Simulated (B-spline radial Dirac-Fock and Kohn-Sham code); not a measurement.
**Cross section and asymmetry of the 5d3/2 subshell of Cf⁶⁺**

System: the Cf⁶⁺ ion, [Rn] 5f6. The computed 5d3/2 threshold is 234.3 eV; without correlation, outer thresholds are uncertain by 1 to 2 eV. With an open shell the threshold is an average over the terms of the final ion.

Level of theory: Dirac-Hartree-Slater photoionisation with all multipoles and Dirac-Fock thresholds; a radial B-spline solver. Interchannel coupling and autoionising resonances are not included, so magnitudes near threshold are approximate.

```
kinetic energy (eV)  σ (Mb)      β
                1.5   0.287   0.67
                1.9   0.285   0.70
                2.3   0.282   0.74
                2.9   0.279   0.78
                3.7   0.275   0.82
                4.6   0.270   0.87
                5.7   0.264   0.92
                7.2   0.256   0.97
                9.0   0.247   1.01
               11.2   0.235   1.05
               14.0   0.222   1.09
               17.5   0.209   1.10
               21.9   0.198   1.11
               27.4   0.183   1.08
               34.2   0.166   1.00
               42.8   0.149   0.85
               53.5   0.132   0.63
               66.9   0.117   0.31
               83.7   0.105  -0.08
              104.7  0.0969  -0.48
              130.9  0.0929  -0.77
              163.6  0.0923  -0.90
              204.6  0.0934  -0.85
              255.8  0.0945  -0.69
              319.9  0.0946  -0.45
              400.0  0.0924  -0.18
```

The cross section has a minimum of 0.092 Mb near 164 eV kinetic energy, a Cooper minimum, where a dipole matrix element changes sign; it needs a radial node in the bound orbital. It is largest at the lowest energy, 0.287 Mb. β ranges from -0.90 (at 163.6 eV) to 1.11.

Run: 7.1 s of CPU time on 1 thread of Neoverse-V1 (shared host), peak memory 0.44 GiB.
